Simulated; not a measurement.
Question: These are the eigenvalues of the occupied orbitals of an atom or ion with whole-number occupations (Ry). Calculated with a radial shooting solver on a logarithmic mesh with Libxc functionals: scalar-relativistic Kohn-Sham, BLYP, spin-polarised, spherical densities, finite nucleus; Fermi nuclear charge, rms radius of each element as measured or else 0.836 A^(1/3) + 0.57 fm.

orbital  eigenvalue
1s down   -12180.31
1s up     -12180.31
2s up     -2414.900
2s down   -2414.895
2p up     -1882.601
2p down   -1882.596
3s up     -637.0573
3s down   -637.0560
3p up     -493.7227
3p down   -493.7212
3d up     -396.0985
3d down   -396.0954
4s up     -176.1770
4s down   -176.1732
4p up     -129.6694
4p down   -129.6660
4d up     -92.47095
4d down   -92.46690
4f up     -56.34957
4f down   -56.34578
5s up     -43.20046
5s down   -43.19118
5p up     -27.99298
5p down   -27.98502
5d up     -14.85189
5d down   -14.84407
6s up      -7.32850
6s down    -7.28356
6p up      -3.64831
6p down    -3.56228
5f up      -2.84024
5f down    -2.81722
7s up      -1.07050
7s down    -0.98384
6d up      -0.90437

Which element is it, and in what charge state? The configuration may be excited.

Answer: Z = 106, seaborgium, charge +1: Sg+ in [Rn] 5f14 6d(up 3, down 0) 7s2. The list shows which subshells hold electrons but not how many an open one holds; the 1s level, -6090.2 hartree, gives Z - s = 110.4 by -(Z - s)^2/2, which with screening and relativity narrows Z to a few neighbours, and the depths of the outer levels then fix element, charge and occupations together.

Run time: the calculation behind this needed 0.38 s on one thread (processor not recorded).
